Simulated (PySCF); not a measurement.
A GIAO shielding run with PySCF 2.14.0 with density-fitted response routines (density fitting, non-relativistic, gas phase) on SMILES C=CO[Si@](O)([SiH3])CC#N, C4H9NO2Si2:

```
$ OMP_NUM_THREADS=1 python probes_run.py task.json out

{"job": {"kind": "nmr", "xc": "PBE0", "basis": "pcSseg-1"}, "charge": 0, "multiplicity": 1}
C      2.773029    -0.397856    -0.247509
C      1.918983    -0.773412     0.686191
O      0.577036    -0.665205     0.624677
Si    -0.433570     0.049695    -0.452633
O     -0.328660    -0.577424    -1.950523
Si    -0.119290     2.302029    -0.781415
C     -2.103781    -0.468012     0.365425
C     -2.482185    -1.747668    -0.131295
N     -2.725658    -2.770415    -0.587275
H      2.440585     0.040312    -1.171599
H      3.829107    -0.531439    -0.109676
H      2.238637    -1.225934     1.617757
H     -0.553080    -1.484088    -2.160138
H      1.195665     2.609488    -1.351817
H     -0.208717     3.043391     0.482990
H     -1.132875     2.869449    -1.674894
H     -2.884204     0.249942     0.116401
H     -2.009781    -0.516535     1.448917
```

Hardware: 1 thread of an Arm Neoverse V1, shared host. The job also computes population analyses, field gradients.

Question: How large is the calculation?

Answer: 84 electrons, 212 basis functions and 1142 auxiliary functions.

Question: How long does it take, and how much memory does it need?

Answer: 79 s of wall time, with 15 SCF cycles and 5 response iterations; peak memory 0.94 GiB. Times on a shared host scatter by some tens of per cent.
